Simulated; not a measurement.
Reactions of C$_{4}$H$_{11}$B (`CBC(C)C`).

Program: an electronic-structure code. Geometries: PBE0-D4/def2-TZVP. ΔE: electronic, gas phase. CCSD(T)/CBS is the MP2 limit (def2-TZVPP, def2-QZVPP) plus CCSD(T) − MP2 in def2-TZVPP, frozen cores. This one scheme is used for every species. Functionals use def2-TZVPP. For Ga, Ge, K outer-core shells are correlated without core-valence functions, which leaves a few kJ/mol of doubt a bond. Scalar relativity is left out up to krypton. Each species was taken in one conformer, which may not be the lowest.

| reaction | ωB97X-V (kJ/mol) | CCSD/CBS(def2) (kJ/mol) | CCSD(T)/CBS(def2) (kJ/mol) |
| --- | --- | --- | --- |
| `CBC(C)C` → `BC(C)(C)C` | 49 | 48 | 46 |
| `CBC(C)C` + NH₃ → `CC(C)BN` + CH₄ | -140 | -138 | -139 |
| `CBC(C)C` + `O[SiH](O)F` → `CBO[SiH](O)F` + propane | -144 | -145 | -143 |
| `CBC(C)C` + `C=CCC` → `C=CCCC` + `CBCC` | -6 | -6 | -5 |
| `CBC(C)C` + ethanol → `CBOCC` + propane | -159 | -159 | -159 |
| `CBC(C)C` + `[OH][Ge][F]` → `CC(C)[O][Ge][F]` + `BC` | 63 | 68 | 67 |
| `CBC(C)C` + acetic acid → `CBOC(C)=O` + propane | -118 | -120 | -119 |
| `CBC(C)C` + `N#[C][GaH][Cl]` → `[CH3][Ga]([Cl])[C]#N` + `BC(C)C` | 7 | 2 | 2 |
| `CBC(C)C` + NH₃ → `CBC(C)N` + CH₄ | 20 | 25 | 25 |
| `CBC(C)C` + `[OH][K]` → `C[O][K]` + `BC(C)C` | 97 | 107 | 108 |

Largest T1 diagnostic: 0.015, for `[OH][Ge][F]`.

Wall times of runs on species here: PBE0-D4/def2-TZVP vibrational analysis (20 runs), 1.7 s to 5.3 min each. They ran on 2 to 4 threads of various AMD EPYC, Arm Neoverse and Intel Xeon processors (where recorded), plus one NVIDIA H100 GPU for one of the runs. Some shared hosts and GPUs; development build.
